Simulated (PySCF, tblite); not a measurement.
Parent: `[S:1]=[PH2:2][c:3]1[cH:4][cH:5][s:6][cH:7]1` with S1–P2–C3–C4 54°, C4H5PS2.

Structures optimised with GFN2-xTB, isolated species. One conformer each, not checked by frequencies here.

```json
{"coordinate of the parent": "S1=P2", "value": "1.924 Å"}
{"coordinate of the parent": "P2–C3", "value": "1.800 Å"}
{"coordinate of the parent": "C3–C4", "value": "1.421 Å"}
{"coordinate of the parent": "C4–C5", "value": "1.354 Å"}
{"coordinate of the parent": "C5–S6", "value": "1.721 Å"}
{"coordinate of the parent": "S6–C7", "value": "1.712 Å"}
{"coordinate of the parent": "C3–C7", "value": "1.365 Å"}
{"coordinate of the parent": "S1–P2–C3", "value": "116.4°"}
{"coordinate of the parent": "P2–C3–C4", "value": "122.1°"}
{"coordinate of the parent": "P2–C3–C7", "value": "125.2°"}
{"coordinate of the parent": "C4–C3–C7", "value": "112.5°"}
{"coordinate of the parent": "C3–C4–C5", "value": "112.1°"}
{"coordinate of the parent": "C4–C5–S6", "value": "112.2°"}
{"coordinate of the parent": "C5–S6–C7", "value": "91.3°"}
{"coordinate of the parent": "C3–C7–S6", "value": "111.8°"}
```

**Question.** How does the shared frame change in `[OH:1][CH2:2][P@@H:3](=[S:4])[c:5]1[cH:6][cH:7][s:8][cH:9]1` with H–O1–C2–P3 -53°, O1–C2–P3–S4 55°, C2–P3–C5–C6 61°, C5H7OPS2? Atoms pair as S1 = S4, P2 = P3, C3 = C5, C4 = C6, C5 = C7, S6 = S8, C7 = C9 (parent first).

**Answer.** 
```tsv
parent	relative	value in the relative	change
S1=P2	S4=P3	1.931 Å	+0.007
P2–C3	P3–C5	1.802 Å	+0.002
C3–C4	C5–C6	1.421 Å	0.000
C4–C5	C6–C7	1.354 Å	0.000
C5–S6	C7–S8	1.723 Å	+0.002
S6–C7	S8–C9	1.708 Å	-0.004
C3–C7	C5–C9	1.365 Å	0.000
S1–P2–C3	S4–P3–C5	117.2°	+0.8
P2–C3–C4	P3–C5–C6	125.6°	+3.5
P2–C3–C7	P3–C5–C9	121.9°	-3.3
C4–C3–C7	C6–C5–C9	112.6°	+0.1
C3–C4–C5	C5–C6–C7	112.0°	-0.1
C4–C5–S6	C6–C7–S8	112.3°	+0.1
C5–S6–C7	C7–S8–C9	91.2°	-0.1
C3–C7–S6	C5–C9–S8	111.9°	+0.1
```

Of the parent's bonds, S1–P2 changes most (+0.007 Å). Bonds of the relative outside the shared frame: O1–C2 1.393, C2–P3 1.865 Å. Point group C1 → C1.

**Question.** How does the shared frame change in `[CH:1]#[C:2][CH2:3][P@@H:4](=[S:5])[c:6]1[cH:7][cH:8][s:9][cH:10]1` with C2–C3–P4–S5 -174°, C3–P4–C6–C7 -93°, C7H7PS2? Atoms pair as S1 = S5, P2 = P4, C3 = C6, C4 = C7, C5 = C8, S6 = S9, C7 = C10 (parent first).

**Answer.** 
| parent | relative | value in the relative | change |
| --- | --- | --- | --- |
| S1=P2 | S5=P4 | 1.929 Å | +0.005 |
| P2–C3 | P4–C6 | 1.803 Å | +0.003 |
| C3–C4 | C6–C7 | 1.419 Å | -0.002 |
| C4–C5 | C7–C8 | 1.354 Å | 0.000 |
| C5–S6 | C8–S9 | 1.721 Å | 0.000 |
| S6–C7 | S9–C10 | 1.711 Å | -0.001 |
| C3–C7 | C6–C10 | 1.364 Å | -0.001 |
| S1–P2–C3 | S5–P4–C6 | 116.4° | 0.0 |
| P2–C3–C4 | P4–C6–C7 | 122.7° | +0.6 |
| P2–C3–C7 | P4–C6–C10 | 124.6° | -0.6 |
| C4–C3–C7 | C7–C6–C10 | 112.6° | +0.1 |
| C3–C4–C5 | C6–C7–C8 | 112.1° | 0.0 |
| C4–C5–S6 | C7–C8–S9 | 112.2° | 0.0 |
| C5–S6–C7 | C8–S9–C10 | 91.3° | 0.0 |
| C3–C7–S6 | C6–C10–S9 | 111.8° | 0.0 |

Of the parent's bonds, S1–P2 changes most (+0.005 Å). Bonds of the relative outside the shared frame: C1≡C2 1.197, C2–C3 1.440, C3–P4 1.855 Å. Point group C1 → C1.

**Question.** How does the shared frame change in `[CH3:1]/[CH:2]=[CH:3]\[P@@H:4](=[S:5])[c:6]1[cH:7][cH:8][s:9][cH:10]1` with C2–C3–P4–S5 -70°, C3–P4–C6–C7 -143°, C7H9PS2? Atoms pair as S1 = S5, P2 = P4, C3 = C6, C4 = C7, C5 = C8, S6 = S9, C7 = C10 (parent first).

**Answer.** 
| parent | relative | value in the relative | change |
| --- | --- | --- | --- |
| S1=P2 | S5=P4 | 1.933 Å | +0.009 |
| P2–C3 | P4–C6 | 1.811 Å | +0.011 |
| C3–C4 | C6–C7 | 1.420 Å | -0.001 |
| C4–C5 | C7–C8 | 1.354 Å | 0.000 |
| C5–S6 | C8–S9 | 1.722 Å | +0.001 |
| S6–C7 | S9–C10 | 1.712 Å | 0.000 |
| C3–C7 | C6–C10 | 1.365 Å | 0.000 |
| S1–P2–C3 | S5–P4–C6 | 115.3° | -1.1 |
| P2–C3–C4 | P4–C6–C7 | 122.8° | +0.7 |
| P2–C3–C7 | P4–C6–C10 | 124.7° | -0.5 |
| C4–C3–C7 | C7–C6–C10 | 112.5° | 0.0 |
| C3–C4–C5 | C6–C7–C8 | 112.2° | +0.1 |
| C4–C5–S6 | C7–C8–S9 | 112.2° | 0.0 |
| C5–S6–C7 | C8–S9–C10 | 91.2° | -0.1 |
| C3–C7–S6 | C6–C10–S9 | 111.9° | +0.1 |

Of the parent's bonds, P2–C3 changes most (+0.011 Å). Bonds of the relative outside the shared frame: C1–C2 1.485, C2=C3 1.328, C3–P4 1.813 Å. Point group C1 → C1.

These are computed values.

Cost: 3 of the runs behind this (inputs of 12 to 17 atoms) needed 21 s to 1.9 min of wall time each, on one thread (processor not recorded).
